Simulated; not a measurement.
Born–Oppenheimer molecular dynamics of ClH$_{7}$OSi$_{2}$ (11 atoms, charge 0, multiplicity 1). It starts at the highest image of a converged band. Of that band: Neighbouring images differ by up to 1.6 eV, so the band resolves the path poorly. A vibrational analysis at the climbing image gives one clearly imaginary mode, 1032i cm⁻¹: a first-order saddle point.

Computed with an electronic-structure code, RKS PBE-D4/def2-SVP.

```
ensemble                      : NVE (velocity Verlet)
time step                     : 0.5 fs
steps asked                   : 200
starting velocities drawn for : 100 K
seed                          : 3512
```

Frames 2.5 fs apart, positions in Å.

Velocities at 55 fs (Å/ps):

```
Si -0.38 4.46 -5.53
H 17.02 -5.71 -6.22
H -10.31 12.78 -8.89
H -3.89 13.66 -6.01
Cl 1.87 -1.04 7.16
O -2.73 -5.33 -2.66
Si -0.53 -0.43 -0.81
H -1.55 23.19 -4.78
H -8.94 -11.00 -16.14
H 4.04 0.80 -2.89
H 6.61 -24.99 12.02
```

```xyz
11
Properties=species:S:1:pos:R:3 time_fs=55 energy_less_start_eV=-0.244 T=310
Si 0.172 0.169 -0.082
H 0.796 0.217 1.308
H 1.317 0.907 -0.716
H -1.094 1.001 0.026
Cl -0.426 -1.270 -1.747
O -0.011 -1.808 0.969
Si -0.174 -3.487 0.489
H 0.952 -3.786 -0.444
H -0.053 -4.324 1.732
H -1.481 -3.761 -0.147
H 0.230 -1.687 1.916
11
Properties=species:S:1:pos:R:3 time_fs=57.5 energy_less_start_eV=-0.241 T=307
Si 0.171 0.180 -0.096
H 0.833 0.206 1.290
H 1.287 0.939 -0.755
H -1.095 1.026 0.009
Cl -0.421 -1.272 -1.728
O -0.019 -1.823 0.964
Si -0.175 -3.487 0.487
H 0.951 -3.733 -0.456
H -0.073 -4.349 1.698
H -1.480 -3.759 -0.156
H 0.241 -1.747 1.925
11
Properties=species:S:1:pos:R:3 time_fs=60 energy_less_start_eV=-0.286 T=346
Si 0.170 0.191 -0.110
H 0.856 0.198 1.263
H 1.249 0.970 -0.825
H -1.079 1.032 -0.007
Cl -0.416 -1.272 -1.709
O -0.026 -1.840 0.964
Si -0.175 -3.487 0.483
H 0.955 -3.696 -0.469
H -0.086 -4.372 1.685
H -1.495 -3.756 -0.167
H 0.241 -1.798 1.892
11
Properties=species:S:1:pos:R:3 time_fs=62.5 energy_less_start_eV=-0.327 T=381
Si 0.169 0.201 -0.125
H 0.865 0.193 1.220
H 1.200 0.996 -0.913
H -1.058 1.026 -0.019
Cl -0.409 -1.272 -1.688
O -0.035 -1.860 0.965
Si -0.176 -3.487 0.477
H 0.963 -3.679 -0.480
H -0.090 -4.390 1.687
H -1.512 -3.751 -0.177
H 0.248 -1.827 1.884
11
Properties=species:S:1:pos:R:3 time_fs=65 energy_less_start_eV=-0.369 T=417
Si 0.168 0.211 -0.142
H 0.869 0.190 1.172
H 1.138 1.013 -1.007
H -1.057 1.020 -0.020
Cl -0.402 -1.270 -1.666
O -0.046 -1.880 0.969
Si -0.178 -3.488 0.469
H 0.968 -3.685 -0.486
H -0.085 -4.396 1.692
H -1.518 -3.744 -0.179
H 0.263 -1.834 1.913
11
Properties=species:S:1:pos:R:3 time_fs=67.5 energy_less_start_eV=-0.434 T=473
Si 0.169 0.220 -0.162
H 0.883 0.185 1.133
H 1.065 1.023 -1.092
H -1.082 1.020 -0.007
Cl -0.395 -1.267 -1.644
O -0.056 -1.899 0.979
Si -0.180 -3.490 0.459
H 0.966 -3.712 -0.485
H -0.073 -4.386 1.688
H -1.512 -3.738 -0.174
H 0.265 -1.831 1.909
11
Properties=species:S:1:pos:R:3 time_fs=70 energy_less_start_eV=-0.477 T=510
Si 0.170 0.230 -0.184
H 0.915 0.179 1.107
H 0.990 1.031 -1.162
H -1.117 1.014 0.020
Cl -0.387 -1.263 -1.622
O -0.067 -1.916 0.995
Si -0.182 -3.495 0.448
H 0.960 -3.759 -0.482
H -0.057 -4.364 1.675
H -1.505 -3.734 -0.171
H 0.257 -1.823 1.887
11
Properties=species:S:1:pos:R:3 time_fs=72.5 energy_less_start_eV=-0.519 T=546
Si 0.169 0.241 -0.209
H 0.962 0.172 1.079
H 0.924 1.050 -1.218
H -1.139 0.993 0.058
Cl -0.379 -1.259 -1.601
O -0.078 -1.930 1.012
Si -0.183 -3.501 0.437
H 0.952 -3.818 -0.481
H -0.038 -4.345 1.663
H -1.511 -3.737 -0.175
H 0.262 -1.811 1.914
11
Properties=species:S:1:pos:R:3 time_fs=75 energy_less_start_eV=-0.552 T=574
Si 0.167 0.253 -0.234
H 1.014 0.164 1.029
H 0.873 1.086 -1.261
H -1.139 0.953 0.104
Cl -0.371 -1.255 -1.579
O -0.090 -1.941 1.032
Si -0.185 -3.509 0.425
H 0.945 -3.883 -0.486
H -0.019 -4.339 1.659
H -1.528 -3.745 -0.187
H 0.266 -1.810 1.949
11
Properties=species:S:1:pos:R:3 time_fs=77.5 energy_less_start_eV=-0.607 T=622
Si 0.164 0.267 -0.259
H 1.067 0.155 0.950
H 0.835 1.141 -1.290
H -1.122 0.901 0.158
Cl -0.363 -1.252 -1.560
O -0.101 -1.950 1.056
Si -0.186 -3.517 0.414
H 0.936 -3.943 -0.498
H -0.004 -4.351 1.663
H -1.544 -3.757 -0.201
H 0.253 -1.830 1.946
11
Properties=species:S:1:pos:R:3 time_fs=80 energy_less_start_eV=-0.635 T=646
Si 0.162 0.281 -0.283
H 1.124 0.143 0.848
H 0.799 1.210 -1.303
H -1.109 0.851 0.221
Cl -0.355 -1.250 -1.541
O -0.113 -1.956 1.081
Si -0.187 -3.527 0.403
H 0.921 -3.990 -0.513
H 0.003 -4.375 1.662
H -1.546 -3.768 -0.211
H 0.246 -1.868 1.962
11
Properties=species:S:1:pos:R:3 time_fs=82.5 energy_less_start_eV=-0.672 T=678
Si 0.160 0.298 -0.308
H 1.194 0.123 0.741
H 0.758 1.284 -1.298
H -1.107 0.811 0.293
Cl -0.347 -1.249 -1.525
O -0.126 -1.963 1.103
Si -0.189 -3.537 0.395
H 0.901 -4.015 -0.530
H 0.000 -4.402 1.644
H -1.535 -3.776 -0.216
H 0.253 -1.919 2.017
```

Of the whole run (100 fs, mean temperature of the second half 546 K): The conserved energy stayed within 0.031 meV per atom of its start (net change -0.0029 meV per atom), so the integration is sound. The kinetic energy rose, since the run started high on the potential surface and went downhill. It ends in pieces (ClH3Si + H4OSi), so much of that is their flight and rotation, not heat. A run of 0.1 ps of so small a system gives no equilibrium averages. The orbitals stay closed-shell, which can raise the energy where a bond breaks towards radicals; this wasn't checked here.

The run took 6.7 min on 2 threads of Arm Neoverse V1 (shared host), peak memory 0.15 GiB.
